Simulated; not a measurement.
All-electron atom: Se3.75+ in [Ar] 3d10 4s2 4p(up 0.25, down 0) (fractional occupations, a model configuration).

Calculated with a radial shooting solver on a logarithmic mesh with Libxc functionals: scalar-relativistic Kohn-Sham, PBEsol, spin-polarised, spherical densities, point nucleus.

Energy parts (eV):
| part | energy |
|---|---|
| total | -65984.813 |
| kinetic | 67331.247 |
| electron-nucleus | -157693.566 |
| Hartree | 26685.340 |
| exchange-correlation | -2307.834 |

Orbitals (lengths in bohr, moments of r in powers of bohr; <r^-3> diverges for s and p1/2):
orbital  occ.  eigenvalue (eV)   <1/r>       <r^4>     <r^2>  <r^-3>
1s up       1        -12544.20   34.54  0.00001766  0.002619       -
1s down     1        -12544.18   34.54  0.00001766  0.002619       -
2s up       1        -1654.009   7.628    0.003553   0.04532       -
2s down     1        -1653.999   7.628    0.003553   0.04532       -
2p up       3        -1461.090   7.473    0.002583   0.03588    1226
2p down     3        -1461.071   7.473    0.002583   0.03588    1226
3s up       1        -260.6813   2.489      0.2295    0.3793       -
3s down     1        -260.6547   2.489      0.2293    0.3793       -
3p up       3        -200.3222   2.338      0.2818    0.4068   174.5
3p down     3        -200.2906   2.338      0.2814    0.4067   174.5
3d up       5        -100.5186   2.042      0.5138    0.4854   20.14
3d down     5        -100.4707   2.043      0.5106    0.4843   20.16
4s up       1         -58.8003  0.8295       12.47     2.889       -
4s down     1         -58.3930  0.8308       12.46     2.887       -
4p up    0.25         -45.3234  0.7247       20.98     3.713   19.64
4p down     0         -44.9004  0.7249       21.08     3.719   19.68

The highest occupied level is 4p up at -45.323 eV. Spin moment in Bohr magnetons: 0.25. The density falls to 0.001 e/bohr^3 at r = 3.02 bohr. Summed over all electrons, <r^2> = 15.06 bohr^2, which gives a Langevin (diamagnetic) susceptibility term of -11.9 x 10^-6 cm^3/mol.

Run time: the run behind this took 0.23 s (wall time) on one thread (processor not recorded).
